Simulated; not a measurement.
Nudged elastic band run: CH5ClNSb

input.yaml

```yaml
crystal:
  periodic: [false, false, false]
  atoms:
    - { symbol: "N", position_ang: [-0.278884, 1.915332, 0.344869] }
    - { symbol: Sb, position_ang: [0.898634, 0.320126, 0.873778] }
    - { symbol: C, position_ang: [-0.167078, -1.325006, -0.135473] }
    - { symbol: Cl, position_ang: [0.968577, -2.70588, -0.280967] }
    - { symbol: H, position_ang: [-0.645098, 1.885174, -0.603998] }
    - { symbol: H, position_ang: [-1.057178, 2.056682, 0.983988] }
    - { symbol: H, position_ang: [1.896775, 0.50828, -0.50594] }
    - { symbol: H, position_ang: [-1.032463, -1.659848, 0.450159] }
    - { symbol: H, position_ang: [-0.494785, -1.041161, -1.143415] }
basis:
  gaussian: { orbitals: def2-SVP }
hamiltonian:
  xc: r2scanh
  dispersion: d4
neb:
  order_check: false
  images: 7
  f_tol: 0.05
  max_iterations: 33
  initial_path: idpp
  final_atoms:
    - { symbol: "N", position_ang: [-0.66388891, 1.61684144, 0.31247913] }
    - { symbol: Sb, position_ang: [0.810701, 0.29864522, 0.88902999] }
    - { symbol: C, position_ang: [-0.14977918, -1.37885904, -0.13417576] }
    - { symbol: Cl, position_ang: [1.03089111, -2.70933794, -0.33939298] }
    - { symbol: H, position_ang: [-0.51031742, 2.03590465, -0.60185189] }
    - { symbol: H, position_ang: [-0.77470715, 2.37408107, 0.98215116] }
    - { symbol: H, position_ang: [1.8490829, 0.53863422, -0.46284091] }
    - { symbol: H, position_ang: [-0.99249639, -1.75261498, 0.45991715] }
    - { symbol: H, position_ang: [-0.51098597, -1.06959563, -1.12231488] }
```

Command:

```bash
$ dft run input.yaml --threads 2 --pin off --max-ram 3072MiB --backend cpu --events-out ev --progress --plain --runs-dir out
```

Output, in part (warnings, iteration lines, the closing report on the highest movable image, with atoms numbered from 0):

```
NEB end point (image 0): max|allowed force component| = 1.016e-2 eV/Å (the criterion of neb.relax_end_points is 1.000e-2)
NEB end point (image 8): max|allowed force component| = 1.129e-2 eV/Å (the criterion of neb.relax_end_points is 1.000e-2)
NEB iter   1: max|band force component| = 2.763e-1 eV/Å  barrier→ = 0.0624 eV  barrier← = 0.0749 eV  CI = image 4  Δτ_max = 0.0905 Å  (241 SCF iters)
NEB iter   2: max|band force component| = 2.870e-1 eV/Å  barrier→ = 0.0595 eV  barrier← = 0.0719 eV  CI = image 4  Δτ_max = 0.0455 Å  (200 SCF iters)
NEB iter   3: max|band force component| = 2.141e-1 eV/Å  barrier→ = 0.0502 eV  barrier← = 0.0627 eV  CI = image 4  Δτ_max = 0.0146 Å  (202 SCF iters)
NEB iter   4: max|band force component| = 1.096e-1 eV/Å  barrier→ = 0.0489 eV  barrier← = 0.0614 eV  CI = image 4  Δτ_max = 0.0148 Å  (186 SCF iters)
NEB iter   5: max|band force component| = 3.542e-2 eV/Å  barrier→ = 0.0484 eV  barrier← = 0.0609 eV  CI = image 4  Δτ_max = 0.0000 Å  (368 SCF iters)
Total energy: -21661.93480028 eV, -796.0614209234 hartree
Atom 0 at    -0.512624     1.749863     0.294331 Å, force     0.030433    -0.038517     0.031916 eV/Å
Atom 1 at     0.827202     0.353295     0.868900 Å, force    -0.010201     0.015444    -0.017066 eV/Å
Atom 2 at    -0.093155    -1.387928    -0.113174 Å, force    -0.008810     0.012329    -0.001278 eV/Å
Atom 3 at     1.154315    -2.669599    -0.238722 Å, force     0.006988    -0.015384    -0.001806 eV/Å
Atom 4 at    -0.701917     2.010718    -0.663394 Å, force    -0.011636     0.012919     0.000797 eV/Å
Atom 5 at    -1.057527     2.255415     0.977734 Å, force    -0.012286     0.014868    -0.019777 eV/Å
Atom 6 at     1.845043     0.563401    -0.498211 Å, force     0.000678    -0.001791     0.004021 eV/Å
Atom 7 at    -0.929217    -1.781216     0.478273 Å, force     0.002485     0.000133     0.001176 eV/Å
Atom 8 at    -0.443620    -1.140249    -1.122736 Å, force     0.002349    -0.000001     0.002017 eV/Å
Dipole moment:    -0.357510     0.394641     0.024707 e Å
```

It converged. A vibrational analysis at the climbing image gives one clearly imaginary mode, 402i cm⁻¹: a first-order saddle point.

Final band (atoms are numbered from 1 in the order of the input):

| image | path coordinate (Å) | energy (eV) | height of N1 over the plane of its neighbours (Å) |
| --- | --- | --- | --- |
| 0 | 0.00 | 0.000 | 0.35 |
| 1 | 0.12 | 0.002 | 0.33 |
| 2 | 0.24 | 0.013 | 0.26 |
| 3 | 0.35 | 0.036 | 0.13 |
| 4 | 0.47 | 0.048 | 0.00 |
| 5 | 0.58 | 0.037 | -0.12 |
| 6 | 0.68 | 0.011 | -0.24 |
| 7 | 0.79 | -0.010 | -0.34 |
| 8 | 0.90 | -0.012 | -0.37 |

The run took 3.4 min on 2 threads of Intel(R) Xeon(R) Platinum 8488C (Sapphire Rapids) (shared host), peak memory 0.26 GiB.
